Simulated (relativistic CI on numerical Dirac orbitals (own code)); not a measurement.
**Radial parameters of Ra¹³⁺**

These numbers are calculated, not measured: Dirac-Coulomb-Breit CI, separate exchange-only KLI orbitals for each configuration, model QED, unscaled Slater integrals (own radial code, finite nucleus).

Slater integrals F^k, G^k are unscaled and averaged over j, outside the closed core [Kr] 4d10 4f14; ζ comes from projecting the Hamiltonian with its Breit term on Σ l·s of the shell.

- 5s2 5p6 5d7: F^2(5d,5d) = 114580, F^4(5d,5d) = 78563, ζ(5d) = 20312 cm⁻¹; <r>(5d) = 0.9216, <r^2>(5d) = 0.9553 (bohr units).
- 5s2 5p6 5d6 5f: F^2(5d,5d) = 114850, F^4(5d,5d) = 78754, ζ(5d) = 20571, F^2(5d,5f) = 95663, F^4(5d,5f) = 63542, G^1(5d,5f) = 115800, G^3(5d,5f) = 72936, G^5(5d,5f) = 52620, ζ(5f) = 1902.6 cm⁻¹; <r>(5d) = 0.9188, <r^2>(5d) = 0.9499, <r>(5f) = 1.151, <r^2>(5f) = 1.504 (bohr units).
- 5s2 5p5 5d8: ζ(5p) = 221410, F^2(5d,5d) = 114760, F^4(5d,5d) = 78688, F^2(5p,5d) = 120000, G^1(5p,5d) = 148140, G^3(5p,5d) = 94043, ζ(5d) = 20526 cm⁻¹; <r>(5p) = 0.7972, <r^2>(5p) = 0.712, <r>(5d) = 0.9198, <r^2>(5d) = 0.9517 (bohr units).

(1) Give the Racah parameters of the d shell in 5s2 5p6 5d7.

In this model ζ of a weakly bound d, f or g electron outside closed shells comes out too small, for d by up to a factor of two or three and at times with the wrong sign; that of an outer p electron is too small as well.

Averages of the first 10 configurations, taken without configuration mixing, which lowers the lowest level and can move excited configurations by several eV; other configurations of the list can lie among them:

```tsv
Configuration	Parity	States	Average energy above the lowest level (eV)
5s2 5p6 5d7	even	120	10.2
5s2 5p6 5d6 5f	odd	2940	106.5
5s2 5p5 5d8	odd	270	117.0
5s2 5p6 5d6 6s	even	420	75.3
5s2 5p4 5d9	even	150	225.7
5s2 5p6 5d6 6p	odd	1260	104.2
5s2 5p6 5d5 6s2	even	252	143.4
5s2 5p6 5d6 5g	even	3780	175.3
5s 5p6 5d8	even	90	204.0
5s2 5p6 5d5 6s 6p	odd	3024	171.0
```

## Answers

(1) B = F²/49 − 5F⁴/441 = 1448 cm⁻¹ and C = 35F⁴/441 = 6235 cm⁻¹.

Cost: the calculation behind this took 2.7 s on one thread (processor not recorded).
